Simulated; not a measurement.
Reactions of `[SiH3][GeH2][CH2]S`.

Isolated molecules relaxed with PBE0-D4/def2-TZVP; ΔE leaves out vibrations. CCSD(T)/CBS is the MP2 limit (def2-TZVPP, def2-QZVPP) plus CCSD(T) − MP2 in def2-TZVPP, frozen cores. This one scheme is used for every species. DFT in def2-TZVPP. For Ge outer-core shells are correlated without core-valence functions, which leaves a few kJ/mol of doubt a bond. Scalar relativity is left out up to krypton. One conformer a species, not always the lowest. Close contacts that the SMILES don't draw, and that count in the energies: O···B 1.68 Å in `BCO`.

| reaction | r2SCAN-D4 (kJ/mol) | CCSD(T)/CBS(def2) (kJ/mol) |
| --- | --- | --- |
| `[SiH3][GeH2][CH2]S` + `OC[SiH2]O` → `OC[SiH2]O[SiH3]` + `S[CH2][GeH3]` | -83 | -90 |
| `[SiH3][GeH2][CH2]S` + `[SH][GeH3]` → `SC[S][GeH3]` + `[SiH3][GeH3]` | 37 | 39 |
| `[SiH3][GeH2][CH2]S` + `BC[SiH2]CC` → `B[CH2][GeH2][SiH3]` + `CC[SiH2]CS` | -2 | -1 |
| `[SiH3][GeH2][CH2]S` + `BCO` → `BCO[SiH3]` + `S[CH2][GeH3]` | -58 | -65 |
| `[SiH3][GeH2][CH2]S` + `OC(F)[SiH3]` → `FC([SiH3])O[SiH3]` + `S[CH2][GeH3]` | -58 | -62 |
| `[SiH3][GeH2][CH2]S` + `O[Si]O` → `O[Si]O[SiH3]` + `S[CH2][GeH3]` | -72 | -77 |
| `[SiH3][GeH2][CH2]S` + `CCB(Cl)Cl` → `[SiH3][GeH2][B](Cl)Cl` + `CCCS` | 28 | 28 |
| `[SiH3][GeH2][CH2]S` + H₂O → `[OH][GeH2][SiH3]` + CH₃SH | -33 | -22 |
| `[SiH3][GeH2][CH2]S` + `C#C` → `C#[C][GeH2][SiH3]` + CH₃SH | -34 | -30 |
| `[SiH3][GeH2][CH2]S` + `FC#C[SiH3]` → `FC#[C][GeH2][SiH3]` + `[SiH3]CS` | 13 | 12 |

Largest T1 diagnostic: 0.015, for `O[Si]O`.

Wall times of runs on species here (3 to 16 atoms): PBE0-D4/def2-TZVPP single point (27 runs), 0.2 to 4.9 s each on 2 to 4 threads, plus one NVIDIA H100 GPU for 2 of the runs; PBE0-D4/def2-TZVP vibrational analysis (18 runs), 0.8 s to 9.3 min each on 2 to 4 threads. They ran on various AMD EPYC, Arm Neoverse and Intel Xeon processors (where recorded). Some hosts and some GPUs were shared, so the times are rough. The program was a development build.
